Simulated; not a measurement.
Two structures of C6H9F3O2, singlet, reached by relaxing down either side of one saddle point (PBE0-D4/def2-TZVP). Energies are electronic, without zero-point energy. Program: an electronic-structure code. Basis: def2-TZVPP and def2-QZVPP. Cores are frozen in the correlated methods. Extrapolation: Hartree–Fock as exp(−7.88 √X), correlation as X^−2.97. First:

O1  (2.101, -0.232, 0.681)
C2  (1.227, 0.538, 0.951)
C3  (1.429, 1.682, 1.975)
F4  (0.569, 1.562, 2.989)
F5  (2.657, 1.657, 2.463)
F6  (1.228, 2.869, 1.399)
O7  (-0.001, 0.598, 0.491)
C8  (-0.495, -0.365, -0.505)
C9  (0.321, -0.240, -1.778)
C10  (-1.923, 0.088, -0.727)
C11  (-0.451, -1.764, 0.080)
H12  (0.572, -2.100, 0.240)
H13  (-0.133, -0.861, -2.553)
H14  (0.324, 0.793, -2.130)
H15  (1.349, -0.569, -1.630)
H16  (-1.949, 1.113, -1.101)
H17  (-2.406, -0.561, -1.460)
H18  (-2.491, 0.044, 0.204)
H19  (-0.938, -2.454, -0.613)
H20  (-0.992, -1.799, 1.028)
(Å)

Second:

```
20
angstrom
O 0.9353 -0.1160 1.5177
C 1.0121 1.1647 1.2314
C 1.8390 1.9007 2.3107
F 1.2740 1.7563 3.5098
F 3.0751 1.4036 2.3689
F 1.9177 3.1913 2.0359
O 0.5355 1.7316 0.2926
C -0.8699 -1.0355 -1.0494
C 0.0137 -0.6235 -2.1809
C -2.0924 -0.2022 -0.8448
C -0.5802 -2.0771 -0.2642
H 0.4070 -0.5859 0.8271
H -0.5414 -0.6520 -3.1238
H 0.3468 0.4091 -2.0399
H 0.8877 -1.2688 -2.2743
H -1.8108 0.8407 -0.6711
H -2.7152 -0.2171 -1.7447
H -2.6914 -0.5528 -0.0037
H 0.2997 -2.6880 -0.4380
H -1.2423 -2.3790 0.5407
```

Problem. Which bonds change from the first to the second?

Solution. C₆H₉F₃O₂ (CC(C)(C)OC(=O)C(F)(F)F) → C₂HF₃O₂ (O=C(O)C(F)(F)F) + C₄H₈ (C=C(C)C); bonds formed: O1–H12; bonds broken: O7–C8, C11–H12.

Problem. Give the saddle point's structure and its height above each. (To be estimated.)

Solution. The calculation gives: 1.859 eV above the first and 1.325 eV above the second (CCSD(T) at an estimated basis limit (MP2 extrapolated from triple and quadruple zeta, plus CCSD(T) − MP2 in triple zeta)).
```
20
angstrom
O 1.4609 -0.5416 1.4331
C 1.1619 0.6252 1.0930
C 1.4524 1.7347 2.1378
F 0.3674 1.9042 2.9111
F 2.4723 1.4230 2.9304
F 1.7207 2.9008 1.5556
O 0.6060 0.9838 0.0452
C -0.6509 -0.6597 -0.8663
C -0.0009 -0.4204 -2.1725
C -1.8687 0.1175 -0.5455
C -0.3066 -1.7908 -0.1031
H 0.5621 -1.2959 0.6210
H -0.6055 -0.9357 -2.9312
H 0.0303 0.6389 -2.4190
H 1.0032 -0.8415 -2.2033
H -1.7779 1.1586 -0.8481
H -2.6927 -0.3371 -1.1123
H -2.1216 0.0555 0.5124
H 0.2504 -2.5655 -0.6273
H -1.0628 -2.1541 0.5890
```

No T1 diagnostic of these runs exceeds 0.018.

For scale, one of the runs: CCSD(T)/def2-TZVPP, 467 basis functions (an equivalent command: `dft run in.yaml --threads 4 --backend cuda`). The run took 2.2 min on 4 CPU threads and a share of one NVIDIA H100 (shared host), with 2.3 GiB of host memory at its peak.
